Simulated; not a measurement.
Clusters of 9 atoms, doped: gap (eV) at several levels, gas phase, relaxed structures. Clusters are the lowest isomers that short searches found in that spin, judged at the geometry's level. Core potentials for Nb, Ta in the def2 sets, no spin–orbit coupling. HOMO and LUMO are taken over both spins. Singlets are spin-restricted. The structures are stationary points that may keep the symmetry of their start. Remarks come from the PBE and PBE0 runs and from stability tests at other levels; not every state was tested. HOMO above LUMO (over both spins in singlets and doublets, within one spin in higher multiplets; at PBE or PBE0), or a gap under 0.15 eV within one spin, warns that the state may not be the lowest or that an electron is smeared out.

| species | state | geometry | PBE-D4/def2-SVP | PBE-D4/def2-TZVP | PBE0-D4/def2-SVP | remarks |
| --- | --- | --- | --- | --- | --- | --- |
| C8S⁺ | doublet | PBE0-D4/def2-SVP | 0.10 | 0.10 | 1.52 | gap within one spin near zero |
| B8N⁺ | singlet | PBE0-D4/def2-SVP | 0.57 | 0.60 | 2.31 | – |
| TaC8⁺ | singlet | PBE-D4/def2-SVP | 0.31 | 0.28 | 2.15 | restricted SCF unstable in HF |
| SiB8 | singlet | B3LYP-D4/def2-SVP | 0.92 | 0.92 | 2.41 | restricted SCF unstable in HF |
| B8C | singlet | PBE0-D4/def2-SVP | 2.53 | 2.51 | 4.02 | restricted SCF unstable in HF |
| NbC8⁺ | singlet | PBE-D4/def2-SVP | 0.72 | 0.70 | 2.47 | restricted SCF unstable in HF |

**Question.** Estimate the column for PBE0-D4/def2-TZVP.

**Answer.** C8S⁺ 1.54; B8N⁺ 2.33; TaC8⁺ 2.11; SiB8 2.41; B8C 4.01; NbC8⁺ 2.47.

Timing: 44 timed runs behind this (inputs of 9 atoms) took 1.1 to 62 s of wall time each (median 6.8 s), on 2 to 4 threads of various AMD EPYC, Arm Neoverse and Intel Xeon processors, plus one NVIDIA H100 GPU for 6 of the runs. For example: PBE-D4/def2-SVP single point (6 runs), 1.1 to 9.5 s each on 2 to 4 threads; B3LYP-D4/def2-SVP relaxation, 58 s on 4 threads. Each time covers all that its run computed. The hosts and some GPUs were shared, so the times are rough. The program was a development build.
